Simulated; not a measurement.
Start from `C1[CH2][GeH2][CH2]1` and change one atom or group to get `[F][GeH]1[CH2]C[CH2]1`.

PBE0-D4/def2-TZVP geometries, multiplicity 1.

Scalar relativity is left out up to krypton.

```tsv
property	`C1[CH2][GeH2][CH2]1`
LUMO energy (ωB97M-V/def2-TZVPP) / eV	2.19
LUMO energy (PBE0/def2-TZVPP) / eV	0.54
HOMO–LUMO gap (PBE/def2-TZVPP) / eV	6.30
HOMO–LUMO gap (PBE0/def2-TZVPP) / eV	8.31
HOMO–LUMO gap (B3LYP/def2-TZVPP) / eV	7.84
LUMO energy (PBE/def2-TZVPP) / eV	-0.28
```

(1) Give the same properties after the change, and the shifts. (Best estimate.)

## Answers

(1) Computed: 
```
                             property  `[F][GeH]1[CH2]C[CH2]1`  shift
LUMO energy (ωB97M-V/def2-TZVPP) / eV                     2.23   0.04
   LUMO energy (PBE0/def2-TZVPP) / eV                     0.51  -0.03
  HOMO–LUMO gap (PBE/def2-TZVPP) / eV                     6.36   0.06
 HOMO–LUMO gap (PBE0/def2-TZVPP) / eV                     8.53   0.22
HOMO–LUMO gap (B3LYP/def2-TZVPP) / eV                     8.04   0.20
    LUMO energy (PBE/def2-TZVPP) / eV                    -0.40  -0.12
```

B3LYP here is the variant with VWN-RPA as its local correlation; programs differ in this.

Positive LUMOs are unbound, so they and the gaps depend on the basis.

Wall-clock times of runs on species here (12 atoms): PBE0-D4/def2-TZVPP single point (2 runs), 3.6 to 4 s each; wB97M-V/def2-TZVPP single point (2 runs), 13 to 15 s each; PBE0-D4/def2-TZVP relaxation (2 runs), 29 to 65 s each. They ran on 4 threads of Arm Neoverse V1. The hosts were shared with other jobs. The program was a development build.
